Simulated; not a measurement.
All-electron atom: the magnesium ion Mg3+ in 2s2 2p5 3s2 (not the ground configuration). Method: scalar-relativistic Kohn-Sham, PBE, spin-polarised, spherical densities, point nucleus; open shells are filled with parallel spins first; computed with a radial shooting solver on a logarithmic mesh with Libxc functionals.

Unscreened Slater integrals over Kohn-Sham orbitals (eV). They are taken over the spin-up orbitals.

integral    value
F0(3s,3s)  13.587
F0(3s,2p)  17.978
G1(3s,2p)  1.4509
F0(3s,2s)  17.707
G0(3s,2s)  1.1704
F0(2p,2p)  48.451
F2(2p,2p)  22.599
F0(2p,2s)  44.490
G1(2p,2s)  25.561
F0(2s,2s)  41.934

Derived for the open shells (J is the average intra-shell exchange parameter used in DFT+U). 2p: J = F2/5 = 4.520 eV.

Timing: the calculation behind this took 0.11 s of wall time on one thread (processor not recorded).
